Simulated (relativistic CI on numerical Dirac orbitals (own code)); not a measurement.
# Calculated levels, Bk XXVIII

These numbers are calculated, not measured: Dirac-Coulomb-Breit CI, orbitals from a KLI potential per configuration, a model potential for QED, unscaled Slater integrals (own radial code, finite nucleus).

Configurations in the expansion (outside the closed core [Kr] 4d10 4f14): 5s²5p⁶5d², 5s²5p⁶5d5f, 5s²5p⁵5d³, 5s²5p⁶5d6s, 5s²5p⁶5d5g, 5s5p⁶5d³, 5s²5p⁵5d²5f, 5s²5p⁶5d6p, 5s²5p⁶5f6s, 5s²5p⁵5d²5g, 5s5p⁶5d²5f, 5s²5p⁶5f², 5s²5p⁵5f³, 5s²5p⁶6s², 5s²5p⁵5f6s². Double excitations out of closed p, d and f shells are left out; levels of such configurations are missing from the list, as are those of other unlisted configurations, and high levels can miss mixing partners. These lack a partner that the ground configuration has and come out too high: 5s²5p⁵5d²5g, 5s5p⁶5d²5f.

The lowest level is 5s²5p⁶5d² ³F2, with 74 % of that term; Hund's rules for 5s²5p⁶5d² give ³F with J = 2, in agreement.

| No. | Configuration | Term | J | E (cm⁻¹) | % | Next component (%) | Lifetime (s) |
| --- | --- | --- | --- | --- | --- | --- | --- |
| 1 | 5s²5p⁶5d² | ³F | 2 | 0 | 74 | 22 ¹D |  |
| 2 | 5s²5p⁶5d² | ³P | 0 | 45406 | 72 | 27 ¹S | 2.81e-01 |
| 3 | 5s²5p⁶5d² | ³F | 3 | 120496 | 99 | 1 5s²5p⁵5d²5f ³F | 3.01e-05 |
| 4 | 5s²5p⁶5d² | ³P | 2 | 140999 | 49 | 30 ¹D | 6.02e-05 |
| 5 | 5s²5p⁶5d² | ³P | 1 | 147917 | 99 | 1 5s²5p⁵5d²5f ³P | 6.12e-05 |
| 6 | 5s²5p⁶5d² | ¹G | 4 | 148373 | 67 | 32 ³F | 5.37e-03 |
| 7 | 5s²5p⁶5d² | ³F | 4 | 258115 | 68 | 32 ¹G | 2.21e-05 |
| 8 | 5s²5p⁶5d² | ³P | 2 | 273458 | 47 | 47 ¹D | 2.05e-05 |
| 9 | 5s²5p⁶5d² | ¹S | 0 | 327020 | 72 | 27 ³P | 1.17e-05 |
| 10 | 5p⁵5d³(2D) | ³D° | 2 | 934293 | 26 | 22 ⁵F° | 2.74e-10 |
| 11 | 5p⁵5d³(4F) | ⁵D° | 1 | 943814 | 31 | 21 ⁵F° | 2.17e-10 |
| 12 | 5p⁵5d³(4F) | ⁵D° | 0 | 953043 | 56 | 39 ³P° | 2.11e-09 |
| 13 | 5p⁵5d³(2D) | ³F° | 3 | 962202 | 24 | 16 ³G° | 5.70e-10 |
| 14 | 5p⁵5d³(4F) | ⁵F° | 3 | 1032552 | 36 | 28 ⁵D° | 4.10e-10 |
| 15 | 5p⁵5d³(4P) | ⁵S° | 2 | 1044448 | 33 | 21 ³P° | 2.31e-10 |
| 16 | 5p⁵5d³(4F) | ⁵G° | 4 | 1046701 | 31 | 28 ⁵F° | 5.18e-10 |
| 17 | 5p⁵5d³(2G) | ³F° | 2 | 1057941 | 41 | 35 ⁵D° | 1.93e-10 |
| 18 | 5p⁵5d³(4F) | ⁵D° | 1 | 1062511 | 40 | 36 ³D° | 1.25e-10 |
| 19 | 5p⁵5d³(2F) | ³G° | 5 | 1066518 | 30 | 29 ³H° | 2.42e-10 |
| 20 | 5p⁵5d³(2H) | ³G° | 3 | 1069289 | 44 | 28 ³F° | 2.26e-10 |
| 21 | 5p⁵5d³(4P) | ³P° | 0 | 1070197 | 42 | 33 ⁵D° | 2.99e-10 |
| 22 | 5p⁵5d³(2G) | ³F° | 4 | 1070323 | 32 | 17 ¹G° | 3.60e-10 |
| 23 | 5p⁵5d³(2G) | ³H° | 6 | 1073044 | 44 | 23 ³I° | 1.34e-02 |
| 24 | 5p⁵5d³(4F) | ³G° | 4 | 1088708 | 30 | 19 ³F° | 8.68e-10 |
| 25 | 5p⁵5d³(4P) | ³D° | 2 | 1092151 | 31 | 25 ¹D° | 4.20e-10 |
| 26 | 5p⁵5d³(2P) | ³S° | 1 | 1092393 | 34 | 27 ³P° | 1.14e-10 |
| 27 | 5p⁵5d³(4F) | ³G° | 3 | 1093558 | 25 | 20 ⁵D° | 3.59e-10 |
| 28 | 5p⁵5d³(2G) | ³G° | 5 | 1112319 | 32 | 28 ¹H° | 9.26e-10 |
| 29 | 5p⁵5d³(4P) | ⁵D° | 4 | 1123697 | 31 | 27 ³F° | 1.46e-08 |
| 30 | 5p⁵5d³(2D) | ³P° | 2 | 1133913 | 35 | 19 ³D° | 1.47e-10 |
| 31 | 5p⁵5d³(2H) | ³G° | 3 | 1135738 | 55 | 16 5s²5p⁶5d5f ³G° | 5.50e-12 |
| 32 | 5p⁵5d³(2D) | ³D° | 3 | 1158295 | 39 | 18 ⁵P° | 5.78e-11 |
| 33 | 5s²5p⁵5d³ | ³G° | 4 | 1161407 | 26 | 24 ⁵F° | 8.69e-10 |
| 34 | 5p⁵5d³(2G) | ³F° | 2 | 1163637 | 39 | 16 ¹D° | 2.99e-12 |
| 35 | 5p⁵5d³(2D) | ³D° | 2 | 1171482 | 32 | 23 ³F° | 3.26e-10 |
| 36 | 5p⁵5d³(4F) | ⁵G° | 5 | 1174116 | 33 | 26 ⁵F° | 2.11e-10 |
| 37 | 5p⁵5d³(2D) | ³P° | 1 | 1184514 | 28 | 27 ³D° | 2.19e-12 |
| 38 | 5p⁵5d³(4F) | ⁵G° | 6 | 1184727 | 52 | 26 ³I° | 3.58e-05 |
| 39 | 5s²5p⁵5d³ | ³G° | 3 | 1194019 | 21 | 20 ⁵D° | 4.99e-11 |
| 40 | 5p⁵5d³(2P) | ³D° | 2 | 1194687 | 33 | 14 ³P° | 4.28e-11 |
| 41 | 5p⁵5d³(4P) | ³P° | 1 | 1196831 | 49 | 16 ³D° | 5.58e-12 |
| 42 | 5p⁵5d³(4F) | ³G° | 4 | 1200117 | 32 | 28 ³F° | 1.43e-10 |
| 43 | 5p⁵5d³(4F) | ³G° | 5 | 1201720 | 35 | 33 ³H° | 2.53e-10 |
| 44 | 5p⁵5d³(2H) | ³I° | 7 | 1202053 | 100 |  | 8.81e-05 |
| 45 | 5p⁵5d³(2F) | ³D° | 1 | 1204415 | 35 | 23 ³P° | 3.73e-12 |
| 46 | 5p⁵5d³(2D) | ³D° | 3 | 1206189 | 51 | 16 ³F° | 1.20e-10 |
| 47 | 5p⁵5d³(2D) | ³F° | 4 | 1209916 | 43 | 29 ³G° | 2.53e-11 |
| 48 | 5p⁵5d³(2F) | ³G° | 5 | 1220292 | 60 | 16 ¹H° | 4.44e-11 |
| 49 | 5p⁵5d³(2F) | ³F° | 3 | 1221706 | 39 | 30 ³D° | 1.32e-10 |
| 50 | 5p⁵5d³(2F) | ¹G° | 4 | 1227583 | 39 | 22 ³F° | 6.12e-10 |
| 51 | 5p⁵5d³(2H) | ³H° | 6 | 1231745 | 68 | 26 ¹I° | 5.13e-05 |
| 52 | 5p⁵5d³(4P) | ³D° | 1 | 1233623 | 60 | 14 ¹P° | 2.20e-11 |
| 53 | 5p⁵5d³(2D) | ³P° | 0 | 1234230 | 79 | 16 ⁵D° | 2.67e-10 |
| 54 | 5p⁵5d³(2F) | ¹D° | 2 | 1242925 | 42 | 35 ³F° | 2.02e-10 |
| 55 | 5p⁵5d³(2H) | ³G° | 4 | 1259799 | 33 | 30 ³F° | 1.73e-11 |
| 56 | 5p⁵5d³(4F) | ³G° | 3 | 1260072 | 24 | 19 ³F° | 1.64e-11 |
| 57 | 5s²5p⁶5d5f | ³H° | 4 | 1274329 | 36 | 23 5s²5p⁵5d³ ³F° | 2.82e-11 |
| 58 | 5p⁵5d³(2D) | ³P° | 2 | 1274802 | 22 | 22 ¹D° | 1.14e-11 |
| 59 | 5p⁵5d³(2H) | ³G° | 5 | 1279720 | 39 | 35 ¹H° | 2.15e-11 |
| 60 | 5p⁵5d³(2D) | ³P° | 1 | 1280850 | 44 | 27 ³D° | 7.47e-11 |
| 61 | 5p⁵5d³(2D) | ³F° | 3 | 1291794 | 35 | 26 ¹F° | 8.96e-12 |
| 62 | 5p⁵5d³(2F) | ³D° | 2 | 1296113 | 39 | 15 ³F° | 5.15e-12 |
| 63 | 5p⁵5d³(2G) | ³F° | 3 | 1301836 | 26 | 22 ¹F° | 4.25e-12 |
| 64 | 5p⁵5d³(2D) | ³D° | 2 | 1304203 | 40 | 17 ¹D° | 8.21e-12 |
| 65 | 5p⁵5d³(2D) | ³P° | 1 | 1307912 | 38 | 27 ³D° | 3.72e-12 |
| 66 | 5p⁵5d³(2G) | ³H° | 6 | 1311291 | 52 | 31 ⁵G° | 1.60e-05 |
| 67 | 5p⁵5d³(4P) | ³P° | 0 | 1317069 | 61 | 19 5s²5p⁶5d5f ³P° | 3.66e-12 |
| 68 | 5s²5p⁶5d5f | ³H° | 4 | 1321798 | 47 | 12 5s²5p⁵5d³ ³F° | 4.84e-12 |
| 69 | 5p⁵5d³(4P) | ³D° | 2 | 1321976 | 33 | 12 5s²5p⁶5d5f ¹D° | 1.07e-12 |
| 70 | 5p⁵5d³(2G) | ³G° | 5 | 1328284 | 43 | 17 ⁵F° | 3.39e-11 |

Energies count from the lowest computed level; ° marks odd parity; lifetimes are radiative, by E1, M1, E2, M2, E3 decay to levels of this space only. Percentages are summed over parent terms; the parents shown are those of the largest component, closed shells are left out there.

The mean weight of the leading LS term, summed over parents, in these 70 levels is 44 %, and that of the leading jj configuration (from the same eigenvectors) 88 %, so jj coupling describes them better and the LS labels are nominal.

At this charge energies of transitions that change n are usually good to better than 1 %, and those within a shell (Δn = 0) to a few per cent. Terms inside the open d or f shell come out 10 to 20 % too wide with unscaled integrals.

LS names give the leading component of a level, which can be under half, so a name can repeat, a term be missing and a line seem to break the LS rules.

The run behind this took 1.6 s on one thread of Arm Neoverse V2. The host was shared, so the time is rough.
